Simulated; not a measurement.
Relaxation of CH$_{2}$B$_{2}$F$_{2}$ (7 atoms, charge 0, multiplicity 1), to a largest force component of 0.015 eV/Å in at most 40 steps.

These are results of RKS PBE0/def2-SVP, not measurements.

```xyz
7
Properties=species:S:1:pos:R:3:forces:R:3
B 0.673 -0.255 1.271 -0.64 0.04 -0.62
C -0.446 -0.276 0.438 -1.98 -0.26 -0.82
F -1.729 -0.697 0.639 0.83 0.13 0.28
B -0.179 0.291 -0.981 -0.11 -0.24 0.63
F -1.129 0.358 -1.897 -0.20 -0.11 0.15
H 1.704 -0.137 1.751 1.12 0.08 0.65
H 0.886 0.678 -1.277 0.97 0.36 -0.27
```

Where does it end, and by what steps?

It converged. After 12 steps the energy has fallen by 1.047 eV; H7 moved furthest, 0.74 Å. Joined: B1–B4, B1–H7.

| step | energy less start (eV) | largest force component (eV/Å) | accepted |
| --- | --- | --- | --- |
| 0 | 0.0000 | 1.979 | yes |
| 1 | -0.1093 | 1.018 | yes |
| 2 | -0.1522 | 0.214 | yes |
| 3 | -0.1907 | 0.493 | yes |
| 4 | -0.2730 | 0.898 | yes |
| 5 | -0.4466 | 1.211 | yes |
| 6 | -0.7846 | 1.760 | yes |
| 7 | -0.8478 | 2.030 | yes |
| 8 | -0.9503 | 1.576 | yes |
| 9 | -1.0342 | 0.580 | yes |
| 10 | -1.0459 | 0.181 | yes |
| 11 | -1.0465 | 0.048 | yes |
| 12 | -1.0468 | 0.014 | yes |

```xyz
7
Properties=species:S:1:pos:R:3
B 0.649 -0.033 0.606
C -0.754 -0.353 0.437
F -1.756 -0.859 1.114
B -0.363 0.190 -0.835
F -0.583 0.560 -2.084
H 1.639 0.001 1.279
H 0.950 0.458 -0.573
```

Whether the end is a true minimum wasn't checked by a vibrational analysis.

Time of the run: 39 s on 1 CPU thread of a shared host.
